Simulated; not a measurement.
BeMe(C6F5) (C₇H₃BeF₅). Charge 0, multiplicity 1. Geometry r2SCAN-D4/def2-SVP; atoms count from 1.

| atom | x (Å) | y (Å) | z (Å) |
| --- | --- | --- | --- |
| Be1 | 1.7748 | -0.3315 | 0.2806 |
| C2 | 3.3954 | -0.6066 | 0.5471 |
| H3 | 3.9443 | -0.8284 | -0.3866 |
| H4 | 3.5744 | -1.4631 | 1.2227 |
| H5 | 3.9027 | 0.2620 | 1.0060 |
| C6 | 0.1290 | -0.0367 | 0.0149 |
| C7 | -0.3529 | 0.4211 | -1.2136 |
| F8 | 0.5035 | 0.6282 | -2.2249 |
| C9 | -1.7024 | 0.6830 | -1.4533 |
| F10 | -2.1259 | 1.1194 | -2.6349 |
| C11 | -2.6198 | 0.4783 | -0.4174 |
| F12 | -3.9064 | 0.7203 | -0.6195 |
| C13 | -2.1862 | 0.0189 | 0.8307 |
| F14 | -3.0669 | -0.1722 | 1.8073 |
| C15 | -0.8254 | -0.2275 | 1.0169 |
| F16 | -0.4383 | -0.6655 | 2.2241 |

Estimate the Mulliken populations from the PBE0/def2-TZVP orbitals of the program.


```tsv
atom	charge (e)
Be1	0.28
C2	-0.50
H3	0.14
H4	0.14
H5	0.13
C6	-0.09
C7	0.16
F8	-0.18
C9	0.10
F10	-0.16
C11	0.19
F12	-0.15
C13	0.10
F14	-0.16
C15	0.16
F16	-0.18
```
Mulliken values depend strongly on the basis.

And the Mayer bond orders between heavy atoms (over 0.3)?

Be1–C2 0.98 (1.67 Å); Be1–C6 1.08 (1.69 Å); C6–C7 1.24 (1.40 Å); C6–C15 1.24 (1.40 Å); C7–F8 1.01 (1.34 Å); C7–C9 1.36 (1.40 Å); C9–F10 1.11 (1.33 Å); C9–C11 1.35 (1.40 Å); C11–F12 1.09 (1.32 Å); C11–C13 1.35 (1.40 Å); C13–F14 1.11 (1.33 Å); C13–C15 1.36 (1.40 Å); C15–F16 1.02 (1.34 Å).
